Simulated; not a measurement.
Task: The rutherfordium ion Rf32+ is in [Xe] 4f14 5d(3/2: 4, 5/2: 0). All-electron calculation, Dirac Kohn-Sham, BLYP, spin-unpolarised, spherical densities, finite nucleus; Fermi nuclear charge, rms radius of each element as measured or else 0.836 A^(1/3) + 0.57 fm. Program: a radial shooting solver on a logarithmic mesh with Libxc functionals. Sub-shells are occupied by j as written (lower j first in brackets). One electron is removed from 5p3/2, 5p1/2, 5s1/2, 5d3/2 in turn, with full relaxation. Which removal costs least, and what does each cost?

Result: 5d3/2 1037.1 eV; 5p3/2 1176.1 eV; 5p1/2 1328.2 eV; 5s1/2 1418.8 eV. The 5d3/2 electron leaves first.

Cost: 5 timed runs behind this took 0.19 s of wall time each, on one thread (processor not recorded).
